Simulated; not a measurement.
The numbers below are computed, except where a source is named.
Q: Orbital eigenvalues (eV) of the plutonium ion Pu+, [Rn] 5f6 7s1, of relativity; Dirac values are averaged over j with weights 2j + 1. Spin-unpolarised spherical Kohn-Sham, BLYP, point nucleus unless stated (finite: rms radius 5.8948 fm), a radial shooting solver on a logarithmic mesh with Libxc functionals. A level marked "c x" has the speed of light scaled by that factor and shares open shells by 2j + 1; other Dirac levels either fill j = l - 1/2 first or share by 2j + 1.

shell       non-rel.
4p           -1051.2
4d           -803.25
4f           -458.94
5s           -259.30
5p           -207.27
5d           -116.09
6s           -40.384
6p           -26.334
5f           -13.598
6d (empty)   -7.7508
7s           -7.5465
7p (empty)   -5.0877

Give the values at the level "Dirac, low j first".

A: 
shell       Dirac, low j first  change of magnitude (%)
4p                     -1170.1                   +11.32
4d                     -791.69                    -1.44
4f                     -419.31                    -8.64
5s                     -340.95                   +31.49
5p                     -233.07                   +12.45
5d                     -110.70                    -4.64
6s                     -54.478                   +34.90
6p                     -29.116                   +10.57
5f                     -7.4425                   -45.27
6d (empty)             -6.7160                   -13.35
7s                     -8.9332                   +18.38
7p (empty)             -5.1522                    +1.27

Of two timed runs behind this, the shorter took 0.15 s of wall time and the longer 0.22 s, on one thread (processor not recorded).
